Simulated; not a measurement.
Values are calculated unless marked as measured or tabulated.
Pa XLIII, configuration [Kr] 4d10 4f3.

Level of theory: scalar-relativistic Kohn-Sham, SCAN, spin-polarised, spherical densities, finite nucleus; open shells are filled with parallel spins first (spin-orbit coupling, left out, can overturn this in heavy ions); meta-GGA in the generalised Kohn-Sham scheme; Fermi nuclear charge, rms radius 5.6995 fm (a radial shooting solver on a logarithmic mesh with Libxc functionals).

Energy parts (eV):
total: -710879.13
kinetic: 836053.95
electron-nucleus: -1707055.84
Hartree: 170771.25
exchange-correlation: -10648.50

Orbitals (lengths in bohr, moments of r in powers of bohr; <r^-3> diverges for s and p1/2):
[
 {"orbital": "1s down", "occ.": "1", "eigenvalue (eV)": "-114787.1", "<r^-3>": "-"},
 {"orbital": "1s up", "occ.": "1", "eigenvalue (eV)": "-114787.1", "<r^-3>": "-"},
 {"orbital": "2s up", "occ.": "1", "eigenvalue (eV)": "-22851.37", "<r^-3>": "-"},
 {"orbital": "2s down", "occ.": "1", "eigenvalue (eV)": "-22850.99", "<r^-3>": "-"},
 {"orbital": "2p up", "occ.": "3", "eigenvalue (eV)": "-19355.33", "<r^-3>": "45380"},
 {"orbital": "2p down", "occ.": "3", "eigenvalue (eV)": "-19355.01", "<r^-3>": "45380"},
 {"orbital": "3s up", "occ.": "1", "eigenvalue (eV)": "-7071.280", "<r^-3>": "-"},
 {"orbital": "3s down", "occ.": "1", "eigenvalue (eV)": "-7065.261", "<r^-3>": "-"},
 {"orbital": "3p up", "occ.": "3", "eigenvalue (eV)": "-6090.230", "<r^-3>": "11110"},
 {"orbital": "3p down", "occ.": "3", "eigenvalue (eV)": "-6083.556", "<r^-3>": "11130"},
 {"orbital": "3d up", "occ.": "5", "eigenvalue (eV)": "-5228.812", "<r^-3>": "1242"},
 {"orbital": "3d down", "occ.": "5", "eigenvalue (eV)": "-5223.388", "<r^-3>": "1245"},
 {"orbital": "4s up", "occ.": "1", "eigenvalue (eV)": "-2952.063", "<r^-3>": "-"},
 {"orbital": "4s down", "occ.": "1", "eigenvalue (eV)": "-2943.177", "<r^-3>": "-"},
 {"orbital": "4p up", "occ.": "3", "eigenvalue (eV)": "-2607.226", "<r^-3>": "3366"},
 {"orbital": "4p down", "occ.": "3", "eigenvalue (eV)": "-2599.006", "<r^-3>": "3347"},
 {"orbital": "4d up", "occ.": "5", "eigenvalue (eV)": "-2267.927", "<r^-3>": "364.2"},
 {"orbital": "4d down", "occ.": "5", "eigenvalue (eV)": "-2259.308", "<r^-3>": "361.9"},
 {"orbital": "4f up", "occ.": "3", "eigenvalue (eV)": "-1940.052", "<r^-3>": "88.73"}
]

The highest occupied level is 4f up at -1940.1 eV. The density falls to 0.001 e/bohr^3 at r = 0.96 bohr. The spin density at the nucleus is -68.1 e/bohr^3 (1s 0.0, 2s -21.3, 3s -186.7, 4s 139.8). The electron density at the nucleus is 6.289e+06 e/bohr^3 (large components only). Summed over all electrons, <r^2> = 2.988 bohr^2, which gives a Langevin (diamagnetic) susceptibility term of -2.37 x 10^-6 cm^3/mol. Spin moment in Bohr magnetons: 3.

Empty levels of this run are not shown, since the potential may be unsettled where no density lies.

Cost: the calculation behind this took 0.19 s of wall time on one thread (processor not recorded).
